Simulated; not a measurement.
Ne2+, configuration 1s1 2s2 2p4 3s1 (not the ground configuration). All-electron calculation, scalar-relativistic Kohn-Sham, RPBE, spin-polarised, spherical densities, finite nucleus; open shells are filled with parallel spins first; Fermi nuclear charge, rms radius 3.0055 fm. Program: a radial shooting solver on a logarithmic mesh with Libxc functionals.

Normalised radial functions P(r) = r R(r), r in bohr:

```
   r/bohr * 2p down, o 3s up (the largest magnitude, 1.13, reaches the edge; | marks zero, & curves that meet)
 0.005667                             *o
  0.00639                             *o
 0.007147                             *o
 0.008059                             *o
 0.009086                             *o
  0.01024                             *o
  0.01155                             *o
  0.01302                             * o
  0.01457                             * o
  0.01642                             * o
  0.01852                             * o
  0.02088                             * o
  0.02354                             *  o
  0.02654                             |* o
  0.02969                             |* o
  0.03347                             |* o
  0.03774                             |* o
  0.04255                             |*  o
  0.04798                             | * o
   0.0541                             | * o
  0.06051                             |  *o
  0.06822                             |  *o
  0.07692                             |   &
  0.08672                             |   o*
  0.09778                             |   o *
   0.1094                             |   o  *
   0.1233                             |   o   *
    0.139                             |  o     *
   0.1568                             | o        *
   0.1768                             |o           *
   0.1993                             o             *
   0.2229                            o|               *
   0.2513                           o |                 *
   0.2834                         o   |                   *
   0.3195                        o    |                     *
   0.3602                       o     |                       *
   0.4062                      o      |                         *
   0.4543                     o       |                          *
   0.5122                     o       |                          *
   0.5775                     o       |                          *
   0.6512                      o      |                         *
   0.7342                        o    |                        *
   0.8212                          o  |                      *
   0.9259                             o                   *
    1.044                             |  o             *
    1.177                             |     o       *
    1.327                             |        o *
    1.496                             |        *  o
    1.674                             |     *        o
    1.887                             |   *           o
    2.128                             |  *             o
    2.399                             | *              o
    2.705                             |*             o
     3.05                             *            o
    3.411                             *          o
    3.846                             *       o
    4.336                             *    o
    4.889                             *  o
    5.512                             * o
    6.215                             *o
    6.952                             &
    7.838                             &
    8.837                             &
```

2p down: eigenvalue -71.445 eV, 0 radial nodes, <r> = 0.723 bohr, 90 % of the charge inside 1.21 bohr. 3s up: eigenvalue -21.996 eV, 2 radial nodes at r = 0.203, 0.941 bohr, <r> = 2.45 bohr, 90 % of the charge inside 3.61 bohr.

Cost: the calculation behind this took 0.41 s of wall time on one thread (processor not recorded).
